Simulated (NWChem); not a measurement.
|  | SMILES | formula | geometry optimised at |
|---|---|---|---|
| A | O=CC1O[SiH2]O1 | C2H4O3Si | PBE0/def2-SVP |
| B | O[SiH2][SiH](O)O | Si2H6O3 | PBE0/def2-SVP |
| C | N[Si]N | SiN2H4, singlet | PBE-D3(BJ)/def2-SVP |
| D | O(C=O)[Si@H](F)O | CH3FO3Si | PBE0/def2-SVP |

Task: Rank by dipole moment, lowest first, as NWChem gives it at OLYP/6-31G*. Flexible species stand in one conformer each, which need not be the lowest.

Result: B (1.24 D), D (1.69 D), C (2.50 D), A (3.09 D)
